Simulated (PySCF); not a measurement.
Family: H-ended aluminium nitride flakes. Gas-phase values, no solvent. Each species was relaxed from one start; no search for lower structures was made at this level. Strings in code marks are SMILES.

The dipole moment from two functionals at the same geometries (B3LYP-D3(BJ)/def2-SVP), both in PySCF: PBE-D3(BJ)/def2-SVP and B3LYP-D3(BJ)/def2-SVP. B3LYP has the VWN-RPA correlation part, as in Gaussian. 

```tsv
species	PBE-D3(BJ)/def2-SVP (D)
aluminium nitride flake of 1 rings (benzene shape) `[NH]1[AlH][NH][AlH][NH][AlH]1`	0.00
aluminium nitride flake of 2 rings (naphthalene shape) `[NH]1[AlH][NH][Al]2[NH][AlH][NH][AlH][N]2[AlH]1`	1.44
aluminium nitride flake of 4 rings (pyrene shape) `[NH]1[AlH][N]2[AlH][NH][Al]3[NH][AlH][NH][Al]4[NH][AlH][N]([AlH]1)[Al]2[N]34`	1.65
```

### Question
What does B3LYP-D3(BJ)/def2-SVP give for each?

### Answer

- aluminium nitride flake of 1 rings (benzene shape) `[NH]1[AlH][NH][AlH][NH][AlH]1`: 0.00
- aluminium nitride flake of 2 rings (naphthalene shape) `[NH]1[AlH][NH][Al]2[NH][AlH][NH][AlH][N]2[AlH]1`: 1.41
- aluminium nitride flake of 4 rings (pyrene shape) `[NH]1[AlH][N]2[AlH][NH][Al]3[NH][AlH][NH][Al]4[NH][AlH][N]([AlH]1)[Al]2[N]34`: 1.62
Over these rows, drawn at random from the members with no instability flagged (it was tested for open shells, ions and some series alone), PBE minus B3LYP-D3(BJ): mean +0.02 D, from 0.00 D to +0.04 D.
